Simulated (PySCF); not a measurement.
Input for PySCF:
```python
from pyscf import gto, scf, cc

mol = gto.M(
    atom='''
O     1.21306943   -0.14410509   -0.06170642
C     0.10887143   -0.00061822   -0.02177577
O    -1.06740096    0.07785148    0.11883730
H    -1.81857638    0.53373819   -0.32639241
''',
    basis='6-31g*',
    charge=1,
    verbose=4,
    cart=True,
)

mf = scf.RHF(mol)
mf.kernel()

mycc = cc.CCSD(mf)
mycc.kernel()
et = mycc.ccsd_t()
print('E(CCSD(T)) = %.10f' % (mycc.e_tot + et))
```

Q: Estimate the coupled-cluster correlation energy (without the perturbative part) that CCSD(T)/6-31G* (PySCF) returns for this input.

A: -0.4766 Eh

Q: What is the computed total energy (CCSD(T)/6-31G*)?

A: -188.333108 Ha

Q: Give the MP2 correlation energy at the level CCSD(T)/6-31G*.

A: -0.4758 Eh

Q: What number of basis functions does CCSD(T)/6-31G* give?

A: 47

Q: What nuclear repulsion energy does CCSD(T)/6-31G* give?

A: 66.1520 Eh
